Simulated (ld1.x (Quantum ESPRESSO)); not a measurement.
# molybdenum: TM pseudisation with PBE, scalar-relativistic reference atom.

ld1.x (Quantum ESPRESSO) 7.5 input, shortened:

```
&input
   title='Mo', zed=42., rel=1, dft='PBE', iswitch=3,
   config='[Kr] 4d5 5s1 5p0'
 /
 &inputp
   pseudotype=2, tm=.true., lloc=-1, rcloc=1.05,
   nlcc=.true., new_core_ps=.true., rcore=0.70
 /
3
4S  1  0   2.00   0.00  1.00  1.00  0.0
4P  2  1   6.00   0.00  1.45  1.45  0.0
4D  3  2   5.00   0.00  2.40  2.40  0.0
 &test
   configts(1)='4s2 4p6 4d5 5s1 5p0'
 /
```

Occupied shells without a wave of their own: 5s. They enter only through the test configuration that unscreens the potential, and ld1.x also counts them in the model core charge.

Problem. Does the generator finish with these settings?

Solution. No. ld1.x (Quantum ESPRESSO) 7.5 stopped with "run_pseudo: Errors in PS-KS equation": the pseudo-atom solver did not find the valence states with the expected number of nodes, which is the usual sign of a ghost state. Before that it printed "Warning: n=2, l=0 expected 1 nodes, found 2".

The run behind this lasted 0.59 s of wall time on one thread (processor not recorded).
